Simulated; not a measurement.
The multiplicity was assumed; other spin states weren't computed. The geometry has C4v symmetry (within 0.05 Å) and had no frequency check at the DFT level, so a distortion to lower symmetry isn't ruled out.

B3LYP has the VWN-RPA correlation part, as in Gaussian. 

Species: vanadyl phthalocyanine (charge 0, multiplicity 2).

These are the program with B3LYP-D3(BJ)/def2-SVP // PBE-D3(BJ)/def2-SVP values and carry that method's errors.

Input:
```yaml
crystal:
  periodic: [false, false, false]
  atoms:
    - { symbol: V, position_ang: [-0.000231, -0.00004, 0.703719] }
    - { symbol: N, position_ang: [1.973512, -0.000429, 0.145165] }
    - { symbol: N, position_ang: [2.395964, 2.394947, 0.074179] }
    - { symbol: C, position_ang: [2.780233, 1.123855, 0.085842] }
    - { symbol: C, position_ang: [2.779767, -1.125058, 0.085843] }
    - { symbol: C, position_ang: [4.178989, 0.707548, 0.000753] }
    - { symbol: C, position_ang: [4.178694, -0.709343, 0.000761] }
    - { symbol: C, position_ang: [5.375961, 1.433861, -0.083268] }
    - { symbol: C, position_ang: [5.375363, -1.436156, -0.083247] }
    - { symbol: C, position_ang: [6.572749, 0.706411, -0.161468] }
    - { symbol: C, position_ang: [6.572455, -0.709207, -0.161446] }
    - { symbol: H, position_ang: [5.360864, 2.533399, -0.086485] }
    - { symbol: H, position_ang: [5.359805, -2.535688, -0.086447] }
    - { symbol: H, position_ang: [7.532024, 1.242423, -0.224934] }
    - { symbol: H, position_ang: [7.531507, -1.245619, -0.224896] }
    - { symbol: N, position_ang: [0.000394, 1.973526, 0.144499] }
    - { symbol: N, position_ang: [-2.394963, 2.395937, 0.072631] }
    - { symbol: C, position_ang: [-1.123878, 2.780216, 0.084436] }
    - { symbol: C, position_ang: [1.125031, 2.779762, 0.08515] }
    - { symbol: C, position_ang: [-0.707562, 4.178923, -0.001271] }
    - { symbol: C, position_ang: [0.709329, 4.178642, -0.000821] }
    - { symbol: C, position_ang: [-1.433882, 5.375826, -0.086164] }
    - { symbol: C, position_ang: [1.436137, 5.375281, -0.085262] }
    - { symbol: C, position_ang: [-0.706436, 6.572585, -0.16479] }
    - { symbol: C, position_ang: [0.709182, 6.572312, -0.164349] }
    - { symbol: H, position_ang: [-2.533418, 5.360684, -0.089697] }
    - { symbol: H, position_ang: [2.535671, 5.359766, -0.088125] }
    - { symbol: H, position_ang: [-1.242443, 7.531816, -0.228937] }
    - { symbol: H, position_ang: [1.245597, 7.531334, -0.228175] }
    - { symbol: N, position_ang: [-1.973599, 0.000384, 0.143919] }
    - { symbol: N, position_ang: [-2.395992, -2.394976, 0.072812] }
    - { symbol: C, position_ang: [-2.780309, -1.123905, 0.084201] }
    - { symbol: C, position_ang: [-2.779798, 1.125016, 0.084066] }
    - { symbol: C, position_ang: [-4.179009, -0.707576, -0.001728] }
    - { symbol: C, position_ang: [-4.17867, 0.709317, -0.001855] }
    - { symbol: C, position_ang: [-5.375979, -1.43382, -0.086349] }
    - { symbol: C, position_ang: [-5.375248, 1.436195, -0.086629] }
    - { symbol: C, position_ang: [-6.572688, -0.706309, -0.165284] }
    - { symbol: C, position_ang: [-6.572332, 0.70931, -0.165451] }
    - { symbol: H, position_ang: [-5.360973, -2.53336, -0.089457] }
    - { symbol: H, position_ang: [-5.359601, 2.535726, -0.089907] }
    - { symbol: H, position_ang: [-7.531947, -1.242285, -0.229228] }
    - { symbol: H, position_ang: [-7.531327, 1.245759, -0.229499] }
    - { symbol: N, position_ang: [-0.000462, -1.973578, 0.144522] }
    - { symbol: N, position_ang: [2.394935, -2.395973, 0.07415] }
    - { symbol: C, position_ang: [1.123847, -2.780266, 0.085122] }
    - { symbol: C, position_ang: [-1.125076, -2.779809, 0.084516] }
    - { symbol: C, position_ang: [0.707573, -4.178968, -0.000863] }
    - { symbol: C, position_ang: [-0.70932, -4.178687, -0.001227] }
    - { symbol: C, position_ang: [1.433939, -5.375874, -0.085382] }
    - { symbol: C, position_ang: [-1.436073, -5.375331, -0.086107] }
    - { symbol: C, position_ang: [0.706544, -6.572635, -0.164474] }
    - { symbol: C, position_ang: [-0.709073, -6.572364, -0.164825] }
    - { symbol: H, position_ang: [2.533478, -5.360737, -0.088298] }
    - { symbol: H, position_ang: [-2.535605, -5.359825, -0.089603] }
    - { symbol: H, position_ang: [1.242594, -7.531864, -0.228363] }
    - { symbol: H, position_ang: [-1.245456, -7.531384, -0.22899] }
    - { symbol: O, position_ang: [-0.000789, -0.000094, 2.276814] }
basis:
  gaussian: { orbitals: def2-svp }
hamiltonian:
  xc: b3lyp
  dispersion: d3bj
output:
  orbitals: { seedname: orb }
  forces: true
scf:
  lower_state_search: light
magnetization:
  spin_polarized: true
  initial_magnetization: 1
```

Output:

```
Functional definition: B3LYP
7132 factors; integrals over basis functions are off by at most 1.6e-3 eV
mean field evaluation 1: about -73011.6171 eV, gradient 1.1e2 eV
mean field evaluation 2: about -72260.0886 eV, gradient 3.6e2 eV
mean field evaluation 4: about -72727.8748 eV, gradient 2.7e2 eV
mean field evaluation 8: about -73066.0893 eV, gradient 1.0e1 eV
mean field evaluation 16: about -73067.9289 eV, gradient 2.3e-1 eV
mean field evaluation 32: about -73067.9295 eV, gradient 5.4e-5 eV
mean field -73067.92950086 eV, -2685.1968819350 hartree, gradient 2.1e-5 eV, S^2 0.761954; 2 other end points of the search recorded, 0 dependent functions left out
reference -73067.93016522 eV, -2685.1969063500 hartree; 148, 147 occupied and 537, 538 virtual orbitals, 7132 factors
Total energy: -73072.62237812 eV, -2685.3693419936 hartree
Atom 0 at    -0.000231    -0.000040     0.703719 Å, force    -0.000168     0.000122     0.812812 eV/Å
Atom 1 at     1.973512    -0.000429     0.145165 Å, force     0.397752    -0.000155    -0.059425 eV/Å
Atom 2 at     2.395964     2.394947     0.074179 Å, force    -0.286056    -0.285789     0.008019 eV/Å
Atom 3 at     2.780233     1.123855     0.085842 Å, force    -0.142719     0.075735     0.002094 eV/Å
Atom 4 at     2.779767    -1.125058     0.085843 Å, force    -0.143218    -0.075564     0.001995 eV/Å
Atom 5 at     4.178989     0.707548     0.000753 Å, force     0.079899    -0.121970    -0.004000 eV/Å
Atom 6 at     4.178694    -0.709343     0.000761 Å, force     0.079978     0.122013    -0.004058 eV/Å
Atom 7 at     5.375961     1.433861    -0.083268 Å, force     0.029367    -0.032186    -0.007424 eV/Å
Atom 8 at     5.375363    -1.436156    -0.083247 Å, force     0.029381     0.032133    -0.007358 eV/Å
Atom 9 at     6.572749     0.706411    -0.161468 Å, force    -0.047812     0.052700     0.003789 eV/Å
Atom 10 at     6.572455    -0.709207    -0.161446 Å, force    -0.047853    -0.052664     0.003645 eV/Å
Atom 11 at     5.360864     2.533399    -0.086485 Å, force     0.013961    -0.290705     0.003348 eV/Å
Atom 12 at     5.359805    -2.535688    -0.086447 Å, force     0.014098     0.290710     0.003347 eV/Å
Atom 13 at     7.532024     1.242423    -0.224934 Å, force    -0.247516    -0.136769     0.016550 eV/Å
Atom 14 at     7.531507    -1.245619    -0.224896 Å, force    -0.247451     0.136863     0.016539 eV/Å
Atom 15 at     0.000394     1.973526     0.144499 Å, force    -0.000008     0.397777    -0.059581 eV/Å
Atom 16 at    -2.394963     2.395937     0.072631 Å, force     0.285804    -0.285884     0.008277 eV/Å
Atom 17 at    -1.123878     2.780216     0.084436 Å, force    -0.075785    -0.143068     0.001956 eV/Å
Atom 18 at     1.125031     2.779762     0.085150 Å, force     0.075707    -0.143117     0.002208 eV/Å
Atom 19 at    -0.707562     4.178923    -0.001271 Å, force     0.122011     0.079825    -0.003972 eV/Å
Atom 20 at     0.709329     4.178642    -0.000821 Å, force    -0.122096     0.079954    -0.004103 eV/Å
Atom 21 at    -1.433882     5.375826    -0.086164 Å, force     0.032203     0.029330    -0.007323 eV/Å
Atom 22 at     1.436137     5.375281    -0.085262 Å, force    -0.032041     0.029495    -0.007427 eV/Å
Atom 23 at    -0.706436     6.572585    -0.164790 Å, force    -0.052616    -0.047768     0.003727 eV/Å
Atom 24 at     0.709182     6.572312    -0.164349 Å, force     0.052657    -0.047871     0.003750 eV/Å
Atom 25 at    -2.533418     5.360684    -0.089697 Å, force     0.290695     0.014032     0.003400 eV/Å
Atom 26 at     2.535671     5.359766    -0.088125 Å, force    -0.290727     0.014023     0.003270 eV/Å
Atom 27 at    -1.242443     7.531816    -0.228937 Å, force     0.136746    -0.247469     0.016707 eV/Å
Atom 28 at     1.245597     7.531334    -0.228175 Å, force    -0.136832    -0.247344     0.016651 eV/Å
Atom 29 at    -1.973599     0.000384     0.143919 Å, force    -0.398006     0.000051    -0.059654 eV/Å
Atom 30 at    -2.395992    -2.394976     0.072812 Å, force     0.285431     0.285297     0.008134 eV/Å
Atom 31 at    -2.780309    -1.123905     0.084201 Å, force     0.143335    -0.075309     0.002052 eV/Å
Atom 32 at    -2.779798     1.125016     0.084066 Å, force     0.143243     0.075493     0.002153 eV/Å
Atom 33 at    -4.179009    -0.707576    -0.001728 Å, force    -0.079921     0.122198    -0.004121 eV/Å
Atom 34 at    -4.178670     0.709317    -0.001855 Å, force    -0.080127    -0.121766    -0.003933 eV/Å
Atom 35 at    -5.375979    -1.433820    -0.086349 Å, force    -0.029631     0.032073    -0.007459 eV/Å
Atom 36 at    -5.375248     1.436195    -0.086629 Å, force    -0.029156    -0.032198    -0.007338 eV/Å
Atom 37 at    -6.572688    -0.706309    -0.165284 Å, force     0.048029    -0.052745     0.003546 eV/Å
Atom 38 at    -6.572332     0.709310    -0.165451 Å, force     0.047706     0.052516     0.003932 eV/Å
Atom 39 at    -5.360973    -2.533360    -0.089457 Å, force    -0.013855     0.290712     0.003367 eV/Å
Atom 40 at    -5.359601     2.535726    -0.089907 Å, force    -0.014186    -0.290730     0.003308 eV/Å
Atom 41 at    -7.531947    -1.242285    -0.229228 Å, force     0.247395     0.136706     0.016673 eV/Å
Atom 42 at    -7.531327     1.245759    -0.229499 Å, force     0.247536    -0.136914     0.016673 eV/Å
Atom 43 at    -0.000462    -1.973578     0.144522 Å, force    -0.000148    -0.398015    -0.059750 eV/Å
Atom 44 at     2.394935    -2.395973     0.074150 Å, force    -0.285560     0.285714     0.008031 eV/Å
Atom 45 at     1.123847    -2.780266     0.085122 Å, force     0.075473     0.143213     0.002254 eV/Å
Atom 46 at    -1.125076    -2.779809     0.084516 Å, force    -0.075300     0.143304     0.002160 eV/Å
Atom 47 at     0.707573    -4.178968    -0.000863 Å, force    -0.121877    -0.079971    -0.004070 eV/Å
Atom 48 at    -0.709320    -4.178687    -0.001227 Å, force     0.122047    -0.080053    -0.004021 eV/Å
Atom 49 at     1.433939    -5.375874    -0.085382 Å, force    -0.032177    -0.029314    -0.007394 eV/Å
Atom 50 at    -1.436073    -5.375331    -0.086107 Å, force     0.032106    -0.029607    -0.007507 eV/Å
Atom 51 at     0.706544    -6.572635    -0.164474 Å, force     0.052686     0.047778     0.003827 eV/Å
Atom 52 at    -0.709073    -6.572364    -0.164825 Å, force    -0.052789     0.048004     0.003712 eV/Å
Atom 53 at     2.533478    -5.360737    -0.088298 Å, force    -0.290729    -0.013993     0.003259 eV/Å
Atom 54 at    -2.535605    -5.359825    -0.089603 Å, force     0.290711    -0.013990     0.003464 eV/Å
Atom 55 at     1.242594    -7.531864    -0.228363 Å, force    -0.136824     0.247595     0.016660 eV/Å
Atom 56 at    -1.245456    -7.531384    -0.228990 Å, force     0.136863     0.247415     0.016746 eV/Å
Atom 57 at    -0.000789    -0.000094     2.276814 Å, force     0.000365     0.000146    -0.722118 eV/Å
Dipole moment:     0.000155     0.000046    -0.494000 e Å
```

Cost: about 10 core-minutes (a rough figure).
